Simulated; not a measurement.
Lr V, 99 electrons, occupied as [Rn] 5f13. Method: scalar-relativistic Kohn-Sham, PBEsol, spin-polarised, spherical densities, finite nucleus; open shells are filled with parallel spins first (spin-orbit coupling, left out, can overturn this in heavy ions); Fermi nuclear charge, rms radius 5.95 fm (estimated from 0.836 A^(1/3) + 0.57 fm); computed with a radial shooting solver on a logarithmic mesh with Libxc functionals.

Unscreened Slater integrals over Kohn-Sham orbitals (eV). They are taken over the spin-up orbitals. Empty in this configuration: 6d.

integral,value
"F0(5f,5f)",25.994
"F2(5f,5f)",13.001
"F4(5f,5f)",8.5383
"F6(5f,5f)",6.2901
"F0(5f,6p)",19.573
"F2(5f,6p)",8.3041
"G2(5f,6p)",4.8914
"G4(5f,6p)",3.7029
"F0(5f,6s)",22.856
"G3(5f,6s)",6.7291
"F0(5f,6d)",14.827
"F2(5f,6d)",4.7060
"F4(5f,6d)",2.4358
"G1(5f,6d)",2.1733
"G3(5f,6d)",1.7655
"G5(5f,6d)",1.3700
"F0(6p,6p)",17.003
"F2(6p,6p)",9.3497
"F0(6p,6s)",18.637
"G1(6p,6s)",11.313
"F0(6p,6d)",13.787
"F2(6p,6d)",6.7891
"G1(6p,6d)",7.5419
"G3(6p,6d)",4.7646
"F0(6s,6s)",21.148
"F0(6s,6d)",14.466
"G2(6s,6d)",3.6018
"F0(6d,6d)",12.073
"F2(6d,6d)",6.5580
"F4(6d,6d)",4.4204

Derived for the open shells (J is the average intra-shell exchange parameter used in DFT+U). 5f: F4/F2 = 0.657, F6/F2 = 0.484, J = (286 F2 + 195 F4 + 250 F6)/6435 = 1.081 eV.

Run time: the run behind this took 0.39 s of wall time on one thread (processor not recorded).
